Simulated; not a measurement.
All-electron atom: Ds in [Rn] 5f14 6d9 7s1 (a chosen configuration; the ground configuration is not known). Method: Dirac Kohn-Sham, PBE, spin-unpolarised, spherical densities, finite nucleus; open shells are shared between the two j in proportion to 2j + 1; Fermi nuclear charge, rms radius 6.05 fm (estimated from 0.836 A^(1/3) + 0.57 fm); computed with a radial shooting solver on a logarithmic mesh with Libxc functionals.

Unscreened Slater integrals over Kohn-Sham orbitals (cm^-1). Large and small components are both included.

integral          value
F0(6d5/2,6d5/2)   98632
F2(6d5/2,6d5/2)   50641
F4(6d5/2,6d5/2)   33267
F0(6d5/2,6d3/2)  103260
F2(6d5/2,6d3/2)   53078
G2(6d5/2,6d3/2)   52757
G4(6d5/2,6d3/2)   34802
F0(6d5/2,7s1/2)   83014
G2(6d5/2,7s1/2)   31997
F0(6d5/2,6p3/2)  116910
F2(6d5/2,6p3/2)   55275
G1(6d5/2,6p3/2)   62068
G3(6d5/2,6p3/2)   38688
F0(6d3/2,6d3/2)  108590
F2(6d3/2,6d3/2)   56449
F0(6d3/2,7s1/2)   85455
G2(6d3/2,7s1/2)   28661
F0(6d3/2,6p3/2)  124860
F2(6d3/2,6p3/2)   62037
G1(6d3/2,6p3/2)   73726
G3(6d3/2,6p3/2)   45922
F0(7s1/2,7s1/2)   74676
F0(7s1/2,6p3/2)   91554
G1(7s1/2,6p3/2)   12485
F0(6p3/2,6p3/2)  152070
F2(6p3/2,6p3/2)   83142

Run time: the calculation behind this took 0.28 s on one thread (processor not recorded).
